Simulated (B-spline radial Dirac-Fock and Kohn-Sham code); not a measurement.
# Cm³⁺: N7-O45O45 lines in intermediate coupling

System: the Cm³⁺ ion, configuration 1s2 2s2 2p6 3s2 3p6 3d10 4s2 4p6 4d10 4f14 5s2 5p6 5d10 5f6 6s2 6p6 6d1 (not the ground configuration).

The run's input, task.json:

```json
{"items": [{
  "Z": 96,
  "q": 3,
  "cfg": [[1, 0, 2], [2, 0, 2], [2, 1, 6], [3, 0, 2], [3, 1, 6], [3, 2, 10], [4, 0, 2], [4, 1, 6], [4, 2, 10], [4, 3, 14], [5, 0, 2], [5, 1, 6], [5, 2, 10], [5, 3, 6], [6, 0, 2], [6, 1, 6], [6, 2, 1]],
  "A": 247,
  "rrms": 5.8153,
  "do": ["binding", "quiet", "double"]
}]}
```

Launch: `python xray_run.py task.json out`

Method: Dirac-Fock energy differences between relaxed states, corrected for Breit and QED terms. Computed with an atomic code on a B-spline grid. The two-hole levels come from diagonalising the Coulomb interaction among the jj configurations; intensities are independent-particle Coulomb rates. Kinetic energies are from the vacuum level. The model has no electron correlation. Open outer shells are spectators and are not coupled to the holes.

```tsv
kinetic energy (eV)	J	leading jj holes (weight)	leading LS term (weight)	intensity (%)
151.7	0	O4O4 (0.97)	¹S0 (0.57)	4.4
157.6	2	O4O4 (0.99)	³F2 (0.56)	2.9
166.2	4	O4O5 (0.99)	¹G4 (0.89)	50.5
166.7	1	O4O5 (1.00)	³P1 (1.00)	0.4
167.7	2	O4O5 (0.98)	³P2 (0.51)	4.3
169.8	3	O4O5 (1.00)	³F3 (1.00)	6.4
174.1	0	O5O5 (0.97)	³P0 (0.57)	2.5
178.4	2	O5O5 (1.00)	¹D2 (0.49)	9.1
180.4	4	O5O5 (0.99)	³F4 (0.89)	19.5
```

The strongest line, by its leading LS label ¹G4, lies at 166.2 eV. The mean weight of the leading component is 0.99 in jj and 0.72 in LS coupling, so jj labels describe these levels better.
